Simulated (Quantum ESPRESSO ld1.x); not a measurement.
Species: the radium ion Ra+. Configuration: [Rn] 7s1 (the NIST ground configuration). All-electron calculation, Dirac Kohn-Sham, relativistic LDA (MacDonald-Vosko exchange, VWN5 correlation), spin-unpolarised, spherical densities, point nucleus. Program: ld1.x of Quantum ESPRESSO 7.5.

Unscreened Slater integrals over Kohn-Sham orbitals (eV). Large and small components are both included.

integral           value
F0(7s1/2,7s1/2)   5.7449
F0(7s1/2,6p3/2)   6.9529
G1(7s1/2,6p3/2)  0.87116
F0(7s1/2,6p1/2)   7.0660
G1(7s1/2,6p1/2)  0.54737
F0(7s1/2,6s1/2)   7.1686
G0(7s1/2,6s1/2)  0.31391
F0(7s1/2,5d5/2)   7.4592
G2(7s1/2,5d5/2)  0.28826
F0(6p3/2,6p3/2)   11.334
F2(6p3/2,6p3/2)   6.1695
F0(6p3/2,6p1/2)   11.990
G2(6p3/2,6p1/2)   6.2370
F0(6p3/2,6s1/2)   12.583
G1(6p3/2,6s1/2)   7.4466
F0(6p3/2,5d5/2)   13.941
F2(6p3/2,5d5/2)   4.4511
G1(6p3/2,5d5/2)   1.3573
G3(6p3/2,5d5/2)   1.2722
F0(6p1/2,6p1/2)   12.826
F0(6p1/2,6s1/2)   13.607
G1(6p1/2,6s1/2)   9.2477
F0(6p1/2,5d5/2)   15.493
G3(6p1/2,5d5/2)   1.9777
F0(6s1/2,6s1/2)   14.594
F0(6s1/2,5d5/2)   17.177
G2(6s1/2,5d5/2)   3.2641
F0(5d5/2,5d5/2)   24.219
F2(5d5/2,5d5/2)   12.808
F4(5d5/2,5d5/2)   8.6752

Run time: the calculation behind this took 1.5 s (wall time) on one thread (processor not recorded).
